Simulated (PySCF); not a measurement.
Isomers of C6H9NO.

All values: B3LYP/def2-SVPD (PySCF) at GFN2-xTB geometries, gas phase, one conformer each. Core orbitals are frozen in the response; Δα² is half the sum of the squared differences of the principal polarisabilities.

(1) Rank by polarisability anisotropy Δα, lowest first.
A. `[H]/[N:1]=[CH:2]\[C@H:3]1[CH2:4][CH:5]=[CH:6][O:7][CH2:8]1` with N1–C2–C3–C4 125°, C2–C3–C4–C5 77°, C3–C4–C5–C6 16°, C5–C6–O7–C8 11°, C6–O7–C8–C3 -42°
B. `[CH2:1]=[C:2]=[CH:3][C:4](=[O:5])[N:6]([CH3:7])[CH3:8]` with C2–C3–C4–O5 -136°, C3–C4–N6–C7 -174°
C. `[N:1]#[C:2][CH2:3][C@@H:4]1[CH2:5][CH2:6][CH2:7][O:8]1` with C2–C3–C4–C5 53°, C3–C4–C5–C6 -131°, C4–C5–C6–C7 27°, C5–C6–C7–O8 -38°, C6–C7–O8–C4 34°
D. `[CH2:1]=[N:2]/[CH:3]=[CH:4]\[CH2:5][C:6]([CH3:7])=[O:8]` with C1–N2–C3–C4 -179°, C3–C4–C5–C6 98°, C4–C5–C6–C7 -88°
E. `[N:1]#[C:2][C@H:3]1[CH2:4][CH2:5][CH2:6][O:7][CH2:8]1` with C2–C3–C4–C5 176°, C3–C4–C5–C6 -54°, C4–C5–C6–O7 58°, C5–C6–O7–C8 -61°

(2) Rank by dipole moment, highest first.
A. `[N:1]#[C:2][CH2:3][C@@H:4]1[CH2:5][CH2:6][CH2:7][O:8]1` with C2–C3–C4–C5 53°, C3–C4–C5–C6 -131°, C4–C5–C6–C7 27°, C5–C6–C7–O8 -38°, C6–C7–O8–C4 34°
B. `[CH2:1]=[C:2]=[CH:3][C:4](=[O:5])[N:6]([CH3:7])[CH3:8]` with C2–C3–C4–O5 -136°, C3–C4–N6–C7 -174°
C. `[H]/[N:1]=[CH:2]\[C@H:3]1[CH2:4][CH:5]=[CH:6][O:7][CH2:8]1` with N1–C2–C3–C4 125°, C2–C3–C4–C5 77°, C3–C4–C5–C6 16°, C5–C6–O7–C8 11°, C6–O7–C8–C3 -42°
D. `[CH2:1]=[N:2]/[CH:3]=[CH:4]\[CH2:5][C:6]([CH3:7])=[O:8]` with C1–N2–C3–C4 -179°, C3–C4–C5–C6 98°, C4–C5–C6–C7 -88°

Results:

(1) C (1.71 Å³), A (2.76 Å³), E (4.08 Å³), B (6.81 Å³), D (8.71 Å³).

(2) B (4.12 D), D (3.75 D), A (3.56 D), C (2.88 D).

All values together:

```csv
SMILES,μ (D),HOMO (eV),LUMO (eV),α (Å³),Δα (Å³)
[H]/N=C\[C@H]1CC=COC1,2.88,-6.49,-0.39,11.68,2.76
C=N/C=C\CC(C)=O,3.75,-6.68,-1.86,13.36,8.71
C=C=CC(=O)N(C)C,4.12,-6.83,-0.91,13.01,6.81
N#C[C@H]1CCCOC1,3.85,-7.67,0.14,11.27,4.08
N#CC[C@@H]1CCCO1,3.56,-7.40,-0.04,11.01,1.71
```

Conformers: `[H]/[N:1]=[CH:2]\[C@H:3]1[CH2:4][CH:5]=[CH:6][O:7][CH2:8]1` with N1–C2–C3–C4 125°, C2–C3–C4–C5 77°, C3–C4–C5–C6 16°, C5–C6–O7–C8 11°, C6–O7–C8–C3 -42°; `[CH2:1]=[N:2]/[CH:3]=[CH:4]\[CH2:5][C:6]([CH3:7])=[O:8]` with C1–N2–C3–C4 -179°, C3–C4–C5–C6 98°, C4–C5–C6–C7 -88°; `[CH2:1]=[C:2]=[CH:3][C:4](=[O:5])[N:6]([CH3:7])[CH3:8]` with C2–C3–C4–O5 -136°, C3–C4–N6–C7 -174°; `[N:1]#[C:2][C@H:3]1[CH2:4][CH2:5][CH2:6][O:7][CH2:8]1` with C2–C3–C4–C5 176°, C3–C4–C5–C6 -54°, C4–C5–C6–O7 58°, C5–C6–O7–C8 -61°; `[N:1]#[C:2][CH2:3][C@@H:4]1[CH2:5][CH2:6][CH2:7][O:8]1` with C2–C3–C4–C5 53°, C3–C4–C5–C6 -131°, C4–C5–C6–C7 27°, C5–C6–C7–O8 -38°, C6–C7–O8–C4 34°.

Time and hardware: 5 timed runs behind this (TDDFT B3LYP/def2-SVPD; inputs of 17 atoms) needed 53 s to 2.3 min of wall time each (median 82 s), on one thread of Arm Neoverse V1 or Intel Xeon at 2.5 GHz (where recorded). Some hosts were shared with other jobs.
